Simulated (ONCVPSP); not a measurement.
Configuration tests for Cr (ONCV)

ONCVPSP 4.0.1 input, shortened (lines: element, Z, core and valence counts, functional; n l f; lmax; l rc ep ncon nbas qcut; lloc lpopt rc5 dvloc0; l nproj debl; icmod fcfact rcfact), PW91, scalar-relativistic:

```
  Cr 24.00    3    4  -109134      upf
    1    0    2.00
    2    0    2.00
    2    1    6.00
    3    0    2.00
    3    1    6.00
    3    2    5.00
    4    0    1.00
    2
    0    1.20    0.00    3    6    9.70
    1    1.35    0.00    4    9    8.40
    2    1.20    0.00    4    8   14.00
    2    5    1.20    0.00
    0    2    1.40
    1    3    2.80
    2    0    3.90
    2    0.70    1.05
```

Energies are relative to the spin-unpolarised reference configuration 3s2 3p6 3d5 4s1; without spin polarisation the order of configurations can differ from experiment. Not all tests gave a result: 1 of 4 tests not solved or not reliable.

| valence configuration | charge | ΔE all-electron (eV) | error AE − PS (meV) |
| --- | --- | --- | --- |
| 3s2 3p6 3d5 4s0 | +1 | 6.936 | +0.4 |
| 3s2 3p6 3d4 4s0 | +2 | 23.062 | -3.0 |
| 3s2 3p6 3d4 4s2 | 0 | -0.082 | +1.9 |

Levels in the configuration 3s2 3p6 3d4 4s0:

```tsv
level	all-electron (eV)	pseudo (eV)
3s	-95.177	-95.196
3p	-66.532	-66.550
3d	-22.942	-22.948
```

Time and hardware: the ONCVPSP run behind this needed 5.2 s on one thread (processor not recorded).
